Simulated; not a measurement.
Consider the ligand exchange at the Si–C bond: `C=CCC[SiH3]` + `CCN` → `CCN[SiH3]` + `C=CCC`.

Program: an electronic-structure code. Geometries: PBE0-D4/def2-TZVP. ΔE: electronic, gas phase. CBS: MP2 limit from def2 TZ/QZ plus the TZ coupled-cluster correction, frozen cores. Functionals use def2-TZVPP. One conformer a species, not always the lowest.

`C=CCC[SiH3]`:

Z-matrix (Å, degrees):
```
C
C 1 1.493
C 1 1.533 2 112.7
H 1 1.097 2 109.2 3 -121.2
H 1 1.094 2 109.2 3 122.5
C 2 1.326 1 125.0 3 -119.9
H 2 1.089 1 116.0 3 59.0
Si 3 1.882 1 114.4 2 60.3
H 3 1.095 1 109.7 2 -178.2
H 3 1.096 1 110.2 2 -61.9
H 6 1.084 2 121.7 1 179.2
H 6 1.086 2 121.3 1 -0.8
H 8 1.489 3 110.0 1 47.7
H 8 1.486 3 112.2 1 -73.2
H 8 1.489 3 109.4 1 166.8
```

`CCN`:

```xyz
10

C    -0.140    0.036   -1.063
C    -0.136    0.510    0.382
N     0.327   -0.458    1.364
H    -0.500    0.817   -1.740
H    -0.788   -0.838   -1.186
H     0.867   -0.248   -1.384
H    -1.145    0.820    0.671
H     0.489    1.404    0.475
H     1.273   -0.750    1.150
H    -0.247   -1.293    1.332
```

`CCN[SiH3]`:

```xyz
13

C     0.499    0.611    1.800
C    -0.179    0.669    0.445
N    -0.197   -0.625   -0.208
Si   -0.188   -0.831   -1.910
H     1.526    0.256    1.700
H     0.511    1.595    2.274
H    -0.031   -0.073    2.469
H     0.365    1.364   -0.204
H    -1.191    1.087    0.559
H    -0.618   -1.350    0.354
H    -0.069   -2.287   -2.183
H     0.974   -0.090   -2.472
H    -1.402   -0.327   -2.624
```

`C=CCC`:

Cartesian coordinates in Å:
```
C -0.515 -1.751 -0.799
C -0.733 -0.609 -0.163
C 0.051 0.646 -0.353
C 0.720 1.116 0.934
H 0.276 -1.844 -1.538
H -1.117 -2.632 -0.610
H -1.534 -0.561 0.574
H 0.802 0.493 -1.134
H -0.619 1.436 -0.713
H -0.019 1.281 1.723
H 1.431 0.371 1.298
H 1.258 2.054 0.780
```

**Question.** Is it downhill or uphill in electronic energy at CCSD(T)/CBS, and by how much? (Estimate.)

**Answer.** The calculation gave: Downhill: ΔE = -13.2 kcal/mol.

**Question.** What do these levels give: B2PLYP, r2SCAN, HF/def2-TZVPP, MP2/def2-TZVPP, MP2/def2-QZVPP, SCS-MP2/def2-QZVPP? (Best estimate.)

**Answer.** Computed: B2PLYP -14.4, r2SCAN -13.2, HF/def2-TZVPP -16.7, MP2/def2-TZVPP -13.6, MP2/def2-QZVPP -13.7, SCS-MP2/def2-QZVPP -14.3 kcal/mol.

Largest T1 diagnostic among the species: 0.010.

The D4 term adds +1.0 kcal/mol with B3LYP and +0.6 kcal/mol with PBE0; it sums over pairs of atoms, weighted by their polarisabilities, and B3LYP, whose exchange is more repulsive, gets the larger term. In def2-TZVPP, CCSD(T) changes the Hartree–Fock value by +3.6 kcal/mol (the triples alone add +0.5 kcal/mol) and MP2 changes it by +3.1 kcal/mol.

B3LYP here is the variant with VWN-RPA as its local correlation; programs differ in this.

Wall-clock times of runs on species here (10 to 15 atoms): PBE0-D4/def2-TZVPP single point (4 runs), 1.2 to 10 s each; PBE0-D4/def2-TZVP relaxation (4 runs), 7.5 s to 1.7 min each; MP2/def2-QZVPP single point (4 runs), 8.5 to 50 s each; PBE0-D4/def2-TZVP vibrational analysis (3 runs), 47 s to 5 min each; CCSD(T)/def2-TZVPP single point (4 runs), 19 s to 14 min each. They ran on 2 to 4 threads of AMD EPYC or Arm Neoverse V2 (where recorded). Some hosts were shared with other jobs. The program was a development build.
